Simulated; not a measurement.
Results at the PBE0-D4/def2-TZVP geometry: HOMO energy (PBE/def2-TZVPP) -6.21 eV; LUMO energy (PBE/def2-TZVPP) -3.36 eV; size of the dipole moment (B3LYP/def2-TZVPP) 3.08 D.

Each molecule was computed in one conformer, which needn't be the lowest.

Q: Which molecule gave them?
A. `C[Se][Ti]([F])([N](C)C)[N](C)C`
B. `CC[N](C)[Ti]([Cl])([Cl])[N](C)CC`
C. `[CH3][Ti]([NH2])([OH])[F]`
D. `C[O][Ti]([F])([Cl])[SeH]`

A: D. The others give `C[Se][Ti]([F])([N](C)C)[N](C)C`: -4.94, -2.23, 2.96; `[CH3][Ti]([NH2])([OH])[F]`: -6.18, -2.43, 1.78; `CC[N](C)[Ti]([Cl])([Cl])[N](C)CC`: -5.67, -2.82, 4.45.

B3LYP here is the variant with VWN-RPA as its local correlation; programs differ in this.

Wall-clock time of a run on species here: PBE0-D4/def2-TZVP vibrational analysis, 77 s. It ran on one NVIDIA H100 GPU, with 2 threads of AMD EPYC 7R13. Shared host and GPU; development build.
